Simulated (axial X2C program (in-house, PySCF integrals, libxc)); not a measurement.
Which molecule has these constants?

Computed with an in-house relativistic program for diatomic molecules, spin-free (one-electron X2C) or two-component (2c: spin–orbit coupling with atomic mean-field Coulomb and Gaunt terms, which also bring small scalar terms), in Dyall basis sets with cores contracted in-house; open shells are unrestricted.

A two-component PBE0 calculation in a Dyall 3-zeta basis gave Re = 2.221 Å, ωe = 270.7 cm⁻¹, De = 0.24 eV, Ω = 3/2.

Task: Which molecule is it?
A. NaN⁺
B. LiN⁺
C. RbN⁺
D. FrN⁺

Result: B. The others have NaN⁺ 2.651 Å and 142.3 cm⁻¹ (Ω = 3/2); RbN⁺ 3.308 Å and 74.2 cm⁻¹ (Ω = 3/2); FrN⁺ 3.593 Å and 60.1 cm⁻¹ (Ω = 3/2).

Each entry is the lowest single determinant of a limited PBE0 search at one distance. De goes to single-determinant-based atoms at the same level (for ions the charge split of lowest energy) and is withheld (n/a) where an atom does not fit its ground term or J level. Main or longest-lived isotopes. One determinant is a doubtful description, or other states lie close, for LiN⁺, NaN⁺, RbN⁺, FrN⁺; these need not be ground states, and all values refer to the states named. With several unpaired electrons the Ω given is that of one determinant, not necessarily of the lowest component.

Cost: 4 timed runs behind this (inputs of 2 atoms) took 1.4 to 11 s of wall time each, on one thread of Arm Neoverse V1 or Arm Neoverse V2. The hosts were shared with other jobs.
